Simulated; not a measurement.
Results of a calculation; reference values are marked as such.
Spin polarisation of the 5p1 shell in In. Start: [Kr] 4d10 5s2 5p(up 0.5, down 0.5); electrons of 5p are moved from spin down to spin up, other shells keep equal spins. Code: a radial shooting solver on a logarithmic mesh with Libxc functionals. Model: non-relativistic Kohn-Sham, PBE, spin-polarised, spherical densities, point nucleus. Estimate the energy gained and the exchange splitting at a moment of 1 Bohr magnetons.

Answer. At moment 1 the spin-polarisation energy is -0.159 eV and the 5p exchange splitting 0.650 eV, that is 0.650 eV per Bohr magneton; E = -I m^2/4 would give I = 0.637 eV.

Of two timed runs behind this, the shorter needed 0.14 s of wall time and the longer 0.15 s, on one thread (processor not recorded).
